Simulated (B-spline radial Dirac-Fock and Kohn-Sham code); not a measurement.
K-line shifts caused by a second vacancy in Lr²⁶⁺

System: the Lr²⁶⁺ ion, [Xe] 4f14 5d9.

Level of theory: Dirac-Fock ΔSCF + Breit + QED; a radial B-spline solver. Each two-hole energy is an average over J within one jj subconfiguration, not an observable level; in light atoms, where LS coupling holds, the j-resolved values are not observed lines, and for a K spectator the Kα1 hypersatellite is nearly forbidden. Correlation and solid-state effects are left out.

Lines without a spectator: Kα2 (K-L2) 123853.8 eV, Kα1 (K-L3) 130597.9 eV, Kβ3 (K-M2) 145474.6 eV, Kβ1 (K-M3) 147087.3 eV. Shifts in eV with one spectator hole (a dash: not computed, or left out as unreliable):

```csv
spectator hole,Kα2,Kα1,Kβ3,Kβ1
K (1s),+1739.3,+2029.8,+2305.0,+2376.0
L2 (2p1/2),+265.0,+408.3,–,+658.2
L3 (2p3/2),+117.7,+159.1,+348.7,–
M2 (3p1/2),–,+73.5,+115.2,+139.9
M3 (3p3/2),+21.46,–,+68.9,+75.5
M4 (3d3/2),+5.17,+4.44,–,–
```
